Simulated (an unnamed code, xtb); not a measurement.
PBE-D3(BJ) against CCSD(T) for BeHCl, multiplicity 1. Each level is taken at its own relaxed geometries (xtb for GFN1-xTB, GFN2-xTB; the unnamed code for the rest; where no basis is named, def2-TZVP; correlated levels with the program's default frozen cores; DFT functionals carry a dispersion term only where D3 is named; B3LYP without a tag has the VWN-RPA local term).

The structure compared is the lowest at CCSD(T) among those that both levels reach and that pass the checks made (modes over 15 cm⁻¹, clear bonding, no singlet with degenerate open orbitals and, where defined, T1 under 0.022 for singlets or 0.03 for open shells and <S²> within 0.1 of the pure value). Its geometry at CCSD(T):

```xyz
3

Be     0.1585     0.0000    -0.0355
H      1.4543     0.0000    -0.3257
Cl    -1.6128     0.0000     0.3612
```
Charge 0, spin multiplicity 1.

```csv
quantity,GFN1-xTB,GFN2-xTB,B3LYP/6-31G*,HF/STO-3G,PBE-D3(BJ),MP2/6-31G*,MP2,CCSD(T),PBE-D3(BJ) − CCSD(T)
mean Be–H bond (Å),1.267,1.267,1.323,1.286,1.337,1.327,1.325,1.328,+0.009
mean Cl–Be bond (Å),1.809,1.756,1.804,1.786,1.809,1.791,1.814,1.815,-0.006
highest mode (cm⁻¹),2212,2109,2215,2674,2133,2243,2215,2184,-51
harmonic zero-point energy (kcal/mol),5.41,5.17,5.84,6.88,5.67,5.93,5.87,5.81,-0.14
```

The ab initio and DFT runs are restricted. Only some starts were tried; other isomers or loose complexes may lie lower. Modes are matched by rank, not by symmetry. 

CCSD(T) is a level with limits of its own, so these are differences from it and not errors. Differences are taken before rounding.
MP2/6-31G*, MP2, CCSD(T): Frozen core orbitals: 5, fewer than the noble-gas cores hold.
Bonds are judged by distance (1.2 times the sum of covalent radii, 1.32 for bridging hydrogen, 1.5 where pieces are held stiffly; atoms across a flat four-ring of two O, N, S or halogen bridges, and doubly bridged s-block atoms, are not joined).
